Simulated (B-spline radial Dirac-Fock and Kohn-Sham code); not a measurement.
**The N7-O45O45 Auger spectrum of Np⁵⁺**

System: Np⁵⁺, configuration 1s2 2s2 2p6 3s2 3p6 3d10 4s2 4p6 4d10 4f14 5s2 5p6 5d10 5f1 6s2 6p6 7p1 (not the ground configuration).

The run's input, task.json:

```json
{"items": [{
  "Z": 93,
  "q": 5,
  "cfg": [[1, 0, 2], [2, 0, 2], [2, 1, 6], [3, 0, 2], [3, 1, 6], [3, 2, 10], [4, 0, 2], [4, 1, 6], [4, 2, 10], [4, 3, 14], [5, 0, 2], [5, 1, 6], [5, 2, 10], [5, 3, 1], [6, 0, 2], [6, 1, 6], [7, 1, 1]],
  "A": 237,
  "rrms": 5.7436,
  "do": ["binding", "quiet", "double"]
}]}
```

Command: `python xray_run.py task.json out`

Level of theory: Dirac-Fock ΔSCF + Breit + QED; a radial atomic solver. The two-hole levels come from diagonalising the Coulomb interaction among the jj configurations; intensities are independent-particle Coulomb rates. Kinetic energies are from the vacuum level. Correlation energy is missing from these numbers. Open outer shells are spectators and are not coupled to the holes.

| kinetic energy (eV) | J | leading jj holes (weight) | leading LS term (weight) | intensity (%) |
| --- | --- | --- | --- | --- |
| 82.63 | 0 | O4O4 (0.96) | ¹S0 (0.60) | 5.5 |
| 88.24 | 2 | O4O4 (0.98) | ³F2 (0.54) | 2.7 |
| 95.09 | 4 | O4O5 (0.98) | ¹G4 (0.90) | 46.7 |
| 95.59 | 1 | O4O5 (1.00) | ³P1 (1.00) | 1.5 |
| 96.55 | 2 | O4O5 (0.98) | ³P2 (0.51) | 4.8 |
| 98.56 | 3 | O4O5 (1.00) | ³F3 (1.00) | 5.9 |
| 101.2 | 0 | O5O5 (0.96) | ³P0 (0.60) | 4.8 |
| 105.3 | 2 | O5O5 (1.00) | ¹D2 (0.49) | 10.7 |
| 107.2 | 4 | O5O5 (0.98) | ³F4 (0.90) | 17.4 |

The strongest line, by its leading LS label ¹G4, lies at 95.09 eV. The mean weight of the leading component is 0.98 in jj and 0.72 in LS coupling, so jj labels describe these levels better.

Values without a named source are computed, but for edge energies of neutral atoms, which are taken from tables.
